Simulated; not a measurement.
```yaml
crystal:
  periodic: [false, false, false]
  atoms:
    - {symbol: C, position_ang: [-0.599592, -2.415048, -0.154488]}
    - {symbol: S, position_ang: [-0.255941, -0.860181, -0.872816]}
    - {symbol: C, position_ang: [-1.441030, 0.380312, -0.699072]}
    - {symbol: C, position_ang: [-2.230731, 0.535171, 0.494814]}
    - {symbol: C, position_ang: [-3.162604, 1.551230, 0.574402]}
    - {symbol: C, position_ang: [-3.375702, 2.455768, -0.487814]}
    - {symbol: C, position_ang: [-2.601126, 2.293670, -1.673808]}
    - {symbol: C, position_ang: [-1.664112, 1.292029, -1.779659]}
    - {symbol: C, position_ang: [1.167104, -0.316102, 0.159136]}
    - {symbol: C, position_ang: [1.202821, 1.005475, 0.603275]}
    - {symbol: C, position_ang: [2.341768, 1.491063, 1.243040]}
    - {symbol: C, position_ang: [3.459804, 0.669834, 1.410368]}
    - {symbol: C, position_ang: [3.419704, -0.646527, 0.946948]}
    - {symbol: C, position_ang: [2.276968, -1.152531, 0.328617]}
    - {symbol: H, position_ang: [-0.961322, -2.290256, 0.880199]}
    - {symbol: H, position_ang: [0.785991, -3.603659, -0.337746]}
    - {symbol: H, position_ang: [-1.387475, -2.853369, -0.789641]}
    - {symbol: H, position_ang: [-2.093063, -0.164618, 1.323775]}
    - {symbol: H, position_ang: [-3.755358, 1.651521, 1.491352]}
    - {symbol: H, position_ang: [-4.119006, 3.252186, -0.407607]}
    - {symbol: H, position_ang: [-2.752243, 2.974632, -2.518750]}
    - {symbol: H, position_ang: [-1.073909, 1.180673, -2.695458]}
    - {symbol: H, position_ang: [0.325117, 1.638492, 0.441813]}
    - {symbol: H, position_ang: [2.356146, 2.519990, 1.614824]}
    - {symbol: H, position_ang: [4.357846, 1.054841, 1.902078]}
    - {symbol: H, position_ang: [4.287739, -1.299829, 1.081086]}
    - {symbol: H, position_ang: [2.227709, -2.199311, 0.008343]}
    - {symbol: O, position_ang: [1.577305, -4.196519, -0.581281]}
    - {symbol: H, position_ang: [1.687198, -3.948986, -1.505953]}
basis:
  gaussian: {orbitals: def2-TZVP, initial_orbitals: start.molden}
total_charge: -1
magnetization: {spin_polarized: true, initial_magnetization: 1}
hamiltonian: {xc: pbe0, dispersion: d4}
scf: {omitted_lower_state_checks: [starts]}
output: {orbitals: {seedname: orbitals}}
```

The file start.molden holds the orbitals of an earlier run on this structure, at another level or in another basis.

```sh
$ dft run in.yaml --threads 4 --pin off --events-out ev --progress --plain --max-ram 6963MiB
```

(1) Does this run fit into the memory that it is given?

Answers

(1) No. It has 555 basis functions, and the program plans for 10 GiB where 7 GiB are given.

A run of the PBE0-D4/def2-TZVP single point behind this (29 atoms in its input) lasted 19 s of wall time on 4 threads of Arm Neoverse V2. The host was shared with other jobs. The program was a development build.
